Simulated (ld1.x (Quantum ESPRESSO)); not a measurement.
## calcium PAW: all-electron and pseudo phase curves

calcium (Ca), PAW, made with ld1.x (Quantum ESPRESSO) 7.5 (PBE, scalar-relativistic). Core [Ne], reference 3s2 3p6 3d0.5 4s1.5 4p0. Waves: 3s (bound): rcut 2.20, rcutus 2.35 bohr; 4s (bound): rcut 2.20, rcutus 2.35 bohr; 3p (bound): rcut 2.25, rcutus 2.40 bohr; 4p (bound, empty): rcut 2.25, rcutus 2.40 bohr; 3d (bound): rcut 2.75, rcutus 3.55 bohr; 3d channel at 3.05 Ry: rcut 2.75, rcutus 3.55 bohr; 4f channel at 0.05 Ry: rcut 2.30, rcutus 2.80 bohr. Local part: all-electron potential smoothed inside 1.90 bohr (lloc = -1). Core correction: a·sin(br)/r model core, default radius (core density twice the valence density). Augmentation charge: BESSEL, radius 2.05 bohr.

The phase is arctan(r·u′/u) with u = r·R(r), unwrapped; energies in Ry, scanned from -5 to 5 Ry. A pole is an energy at which the radial function vanishes at the test radius. The pseudo phase is shifted by a multiple of π to meet the all-electron one at the reference energy, and phase errors are pseudo minus all-electron; the curves can meet again beyond the range given. Levels narrower than the energy grid can be missing from the lists of poles.

| channel | radius (bohr) | reference energy (Ry) | poles, all-electron | poles, pseudo | unbroken range about the reference energy with phases within 0.05 rad | phase error 1 Ry above the reference energy (rad) |
| --- | --- | --- | --- | --- | --- | --- |
| s | 3.85 | -0.25 | 0.57, 4.28 | 0.57, 4.47 | below 1.9 | +0.001 |
| p | 3.85 | -0.09 | -1.94, 1.12, 4.88 | -1.94, 0.82, 2.38 | below 0.6 | -0.115 |
| d | 3.85 | -0.08 | 0.07, 2.11 | 0.09, 2.25 | below 0.1 | +1.121 |
| f | 3.85 | 0.05 | 2.16 | 2.25 | below 2.7 | +0.021 |

The ghost test of this file was not conclusive. Its overlap operator is not positive definite in a basis up to 400 Ry (lowest eigenvalue s -0.05, p -0.38, f -0.51), so the file is unfit for use: the generalised eigenproblem breaks down once the basis is large enough, and its test numbers describe a broken file.

Phases in the p channel:

```csv
E (Ry),all-electron,pseudo
-5.00,1.451,1.451
-4.48,1.443,1.443
-3.96,1.435,1.434
-3.44,1.423,1.423
-2.92,1.409,1.408
-2.40,1.387,1.387
-1.88,-1.744,-1.744
-1.36,-1.814,-1.815
-0.84,-1.900,-1.902
-0.32,-2.168,-2.170
0.20,-3.884,-3.906
0.72,-4.583,-4.650
1.24,-4.741,-5.541
1.76,-4.853,-7.724
2.28,-5.056,-7.840
2.80,-6.450,-7.900
3.32,-7.575,-7.951
3.84,-7.740,-8.013
4.36,-7.809,-8.120
4.88,-7.854,-8.418
```

The calculation behind this took 1.5 s (wall time) on one thread (processor not recorded).
